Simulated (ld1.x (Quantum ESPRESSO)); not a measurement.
# Ce TM semilocal: all-electron and pseudo phase curves

Ce, norm-conserving Troullier–Martins (semilocal form), made with ld1.x (Quantum ESPRESSO) 7.5 (PBE, scalar-relativistic). Core [Kr] 4d10, reference 4f1 5s2 5p6 5d1 6s1.5 6p0 (charge +0.5). Waves: 5s (bound): rc 1.80 bohr; 5d (bound): rc 2.50 bohr; 4f (bound): rc 1.90 bohr; 5p (bound): rc 2.85 bohr. Local part: the p channel. Core correction: none.

Occupied shells without a wave of their own: 6s. They enter only through the test configuration that unscreens the potential.

The phase is arctan(r·u′/u) with u = r·R(r), unwrapped; energies in Ry, scanned from -5 to 5 Ry. A pole is an energy at which the radial function vanishes at the test radius. The pseudo phase is shifted by a multiple of π to meet the all-electron one at the reference energy, and phase errors are pseudo minus all-electron; the curves can meet again beyond the range given. Levels narrower than the energy grid can be missing from the lists of poles.

```tsv
channel	radius (bohr)	reference energy (Ry)	poles, all-electron	poles, pseudo	unbroken range about the reference energy with phases within 0.05 rad	phase error 1 Ry above the reference energy (rad)
s	3.11	-3.19	-3.12, 2.27	-3.12, 1.96	below -0.5	-0.001
p	3.11	-1.91	-1.74, 3.43	-1.74, 2.60	below -0.3	-0.012
d	3.11	-0.42	0.29	0.29	below 2.0	-0.002
f	3.11	-0.60	-0.56, 2.81	-0.56, 3.33	below 0.5	+0.031
```

Phases in the s channel:

| E (Ry) | all-electron | pseudo |
| --- | --- | --- |
| -5.00 | 1.402 | 1.401 |
| -4.48 | 1.385 | 1.385 |
| -3.96 | 1.357 | 1.357 |
| -3.44 | 1.241 | 1.241 |
| -2.92 | -1.707 | -1.707 |
| -2.40 | -1.785 | -1.786 |
| -1.88 | -1.842 | -1.843 |
| -1.36 | -1.924 | -1.928 |
| -0.84 | -2.090 | -2.106 |
| -0.32 | -2.605 | -2.699 |
| 0.20 | -3.886 | -4.009 |
| 0.72 | -4.406 | -4.456 |
| 1.24 | -4.575 | -4.608 |
| 1.76 | -4.659 | -4.689 |
| 2.28 | -4.714 | -4.746 |
| 2.80 | -4.758 | -4.800 |
| 3.32 | -4.801 | -4.866 |
| 3.84 | -4.850 | -4.978 |
| 4.36 | -4.922 | -5.312 |
| 4.88 | -5.060 | -6.884 |

Cost: the calculation behind this needed 2.8 s (wall time) on one thread (processor not recorded).
